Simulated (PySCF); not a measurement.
Ga(H)(OH)2(OH2) (GaH5O3), SMILES O.[OH][GaH][OH] (of its parts, which are bonded in the computed structure), neutral, multiplicity 1.

The structure is a stationary point at PBE0-D3(BJ)/def2-SVP. The structure was generated by enumeration; whether it is a known compound was not checked. The values are those of a single conformer.

The numbers are results of TDDFT-PBE/def2-SVPD (PySCF 2.14.0), not measurements.

Vertical excitations.  State labels are in the subgroup Cs.

Task: List the lowest excited states. (Estimate from the structure and the level; the computed values follow.)

Result: 
```
state  symmetry  energy (eV)  λ (nm)      f                                              main pairs
-----  --------  -----------  ------  -----  ------------------------------------------------------
S1           A"         5.81     213  0.010                                          HOMO→LUMO 99 %
S2           A'         5.94     209  0.048                                        HOMO−1→LUMO 96 %
S3           A'         6.47     192  0.008                                      HOMO−1→LUMO+1 98 %
S4           A"         6.52     190  0.001                    HOMO→LUMO+1 66 %, HOMO−1→LUMO+2 32 %
S5           A'         6.53     190  0.035                      HOMO−2→LUMO 57 %, HOMO→LUMO+2 38 %
S6           A'         6.63     187  0.072                      HOMO→LUMO+2 59 %, HOMO−2→LUMO 38 %
S7           A"         6.73     184  0.022  HOMO−1→LUMO+2 54 %, HOMO→LUMO+1 22 %, HOMO−3→LUMO 21 %
S8           A"         6.89     180  0.023                    HOMO−3→LUMO 77 %, HOMO−1→LUMO+2 12 %
S9           A'         7.15     173  0.034                  HOMO−2→LUMO+1 72 %, HOMO−1→LUMO+3 25 %
S10          A"         7.16     173  0.007                    HOMO→LUMO+3 78 %, HOMO−2→LUMO+2 21 %
T1           A"         5.63     220      0                                          HOMO→LUMO 99 %
T2           A'         5.65     219      0                                        HOMO−1→LUMO 98 %
T3           A'         6.15     201      0                                        HOMO−2→LUMO 83 %
T4           A"         6.16     201      0                                        HOMO→LUMO+1 98 %
```
Triplets are in the Tamm–Dancoff approximation, which puts them higher than full response would, so one can lie above its singlet here.
